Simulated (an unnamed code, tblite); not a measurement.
Cost and result up the ladder for AlMe2(SiH3) (C₂H₉AlSi) (13 atoms). The state is a singlet with charge 0. Geometry: PBE0-D4/def2-SVP.

```csv
atom,x (Å),y (Å),z (Å)
Al1,0.0419,0.0722,-0.1783
C2,-0.2187,2.0009,-0.4104
H3,0.1579,2.3754,-1.3761
H4,0.2671,2.5771,0.3955
H5,-1.2940,2.2499,-0.3558
C6,0.6259,-1.0402,-1.6825
H7,1.6292,-0.7247,-2.0207
H8,-0.0454,-0.9034,-2.5488
H9,0.6729,-2.1168,-1.4574
Si10,-0.3876,-0.9378,2.0301
H11,-1.4940,-1.9529,1.9745
H12,-0.7742,0.0652,3.0774
H13,0.8190,-1.6651,2.5524
```

The unnamed code on 4 threads of Arm Neoverse V1 on a shared host; xTB runs through tblite. Times are rough, summed over both states, and most runs start from the orbitals of an earlier one. PBE0-D4/def2-TZVP serves as the yardstick here, not as an exact answer. The other state is a doublet.

The xTB rows come from tblite.

Raw xTB energies of ions are shifted by several eV.

```
              level  functions  wall time  vertical IE (eV)  difference from PBE0-D4/def2-TZVP (eV)
           GFN2-xTB         35          -             11.79                                    2.77
           GFN1-xTB         44          -             12.84                                    3.83
   PBE-D4/def2-TZVP        190      4.2 s              8.80                                   -0.22
  PBE0-D4/def2-TZVP        190      6.5 s              9.02                                    0.00
r2SCAN-D4/def2-TZVP        190      8.8 s              8.89                                   -0.13
```

Wall time of the runs with 13 atoms in the input: PBE-D4/def2-TZVP single point in the unnamed code (2 runs), 1.5 to 2.7 s each on 4 threads; PBE0-D4/def2-TZVP single point in the unnamed code (2 runs), 2.1 to 4.4 s each on 4 threads; r2SCAN-D4/def2-TZVP single point in the unnamed code (2 runs), 2.8 to 6 s each on 4 threads. They ran on Arm Neoverse V1. The machines were shared with other jobs. The unnamed code was a development build.
